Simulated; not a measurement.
Reactions of BrH5Si2, SMILES `[SiH3][SiH2]Br`.

Program: an electronic-structure code. Geometries: PBE0-D4/def2-TZVP. ΔE: electronic, gas phase. CCSD(T)/CBS adds triple-zeta CCSD(T) − MP2 to the extrapolated MP2 energy (def2 sets, frozen cores). This one scheme is used for every species, atoms too. DFT in def2-TZVPP. Open shells (•) are unrestricted, without spin–orbit coupling. Spin–orbit coupling would lower the free atoms: clearly for Br. Bonds to Br, Ge are less sure, by a few kJ/mol each and by 10 to 20 or more in all where they break to atoms, as the def2 sets lack core-valence functions. Scalar relativity is left out up to krypton. One conformer a species, not always the lowest.

```csv
reaction,r2SCAN-D4 (kJ/mol),B2PLYP (kJ/mol),MP2/CBS(def2) (kJ/mol),CCSD(T)/CBS(def2) (kJ/mol)
`[SiH3][SiH2]Br` + `[OH][AlH2]` → `[AlH2][O][SiH2]Br` + SiH₄,-118,-129,-130,-124
`[SiH3][SiH2]Br` + `C[O][AlH][NH2]` → `[NH2][AlH][O][SiH2][SiH3]` + `CBr`,-55,-59,-59,-59
`[SiH3][SiH2]Br` + H₂ → `[SiH3][SiH3]` + HBr,73,66,84,73
`[SiH3][SiH2]Br` + `N[SiH](F)Br` → `F[SiH](Br)N[SiH3]` + `[SiH3]Br`,-44,-53,-58,-52
`[SiH3][SiH2]Br` + `OC(F)(F)F` → `FC(F)(F)O[SiH3]` + `[SiH3]Br`,-75,-86,-88,-81
`[SiH3][SiH2]Br` + CH₃NH₂ → `CN[SiH2][SiH3]` + HBr,53,52,57,54
`[SiH3][SiH2]Br` + `OBCl` → `[SiH3][SiH2]OBCl` + HBr,19,15,22,18
`[SiH3][SiH2]Br` + `[F][GeH2][Cl]` → `[Cl][GeH2][SiH2]Br` + `F[SiH3]`,-72,-77,-88,-82
`[SiH3][SiH2]Br` → Br• + `[SiH2][SiH3]`•,386,381,426,406
`[SiH3][SiH2]Br` + `B[SiH2]N` → `B[SiH2]N[SiH3]` + `[SiH3]Br`,-45,-54,-59,-52
```

Largest T1 diagnostic: 0.015, for `[SiH2][SiH3]`•.

Wall-clock times of runs on species here (2 to 13 atoms): PBE0-D4/def2-TZVPP single point (25 runs), 0.05 to 5.5 s each; r2SCAN-D4/def2-TZVPP single point (25 runs), 0.2 to 10 s each; PBE0-D4/def2-TZVP relaxation (25 runs), 0.15 to 83 s each; PBE0-D4/def2-TZVP vibrational analysis (20 runs), 0.15 s to 2.9 min each. They ran on 2 to 4 threads of various AMD EPYC, Arm Neoverse and Intel Xeon processors (where recorded). Some hosts were shared with other jobs. The program was a development build.
